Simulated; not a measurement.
C₂H₈MoO₅ (`C[O][Mo](=[O])([OH])([OH])[O]C`). Charge 0, multiplicity 1. Mo takes the def2 core potential. The geometry is a stationary point of PBE0-D4/def2-TZVP. It is one conformer, not always the lowest.

```xyz
16

C    -1.371   -1.704   -0.576
O    -0.280   -1.316    0.212
Mo    0.079    0.327    1.001
O     1.417    0.032    1.948
O    -1.504    0.144    2.027
O    -0.461    2.168    1.189
O     0.776    1.021   -0.627
C     1.853    0.385   -1.279
H    -1.258   -2.755   -0.847
H    -1.425   -1.099   -1.489
H    -2.297   -1.569   -0.005
H    -1.979    0.958    2.218
H     0.033    2.751    0.604
H     2.088    0.950   -2.184
H     1.589   -0.643   -1.555
H     2.739    0.350   -0.636
```

(1) What is the dipole moment at PBE/def2-TZVPP? (Estimate.)

(2) And with r2SCAN, B3LYP, ωB97M-V? (Estimate.)

(3) Give the Mulliken charges with PBE, r2SCAN, ωB97M-V in def2-TZVPP. (Best estimate.)

## Answers

(1) Computed: 3.44 D, with components (-0.87, -0.39, -3.31) D in this frame, pointing from negative to positive charge.

(2) Computed: r2SCAN 3.51 D, B3LYP 3.50 D, ωB97M-V 3.37 D.

(3) Computed: 
```tsv
atom	PBE	r2SCAN	ωB97M-V
C1	-0.12	0.02	-0.16
O2	-0.33	-0.40	-0.39
Mo3	1.24	1.47	1.43
O4	-0.46	-0.51	-0.48
O5	-0.44	-0.50	-0.47
O6	-0.48	-0.54	-0.51
O7	-0.40	-0.47	-0.46
C8	-0.11	0.03	-0.15
H9	0.11	0.07	0.13
H10	0.11	0.07	0.13
H11	0.12	0.09	0.14
H12	0.22	0.24	0.22
H13	0.20	0.22	0.19
H14	0.10	0.06	0.12
H15	0.10	0.06	0.12
H16	0.12	0.08	0.14
```

B3LYP here is the variant with VWN-RPA as its local correlation; programs differ in this.

Wall times of runs on this molecule (16 atoms): wB97M-V/def2-TZVPP single point, 6 s; PBE0-D4/def2-TZVPP single point, 6.5 s; B97M-V/def2-TZVPP single point, 11 s; PBE0-D4/def2-TZVP relaxation, 3.3 min; PBE0-D4/def2-TZVP vibrational analysis, 5.4 min. They ran on one NVIDIA H100 GPU, with 3 threads (processor not recorded). Some GPUs were shared, so the times are rough. The program was a development build.
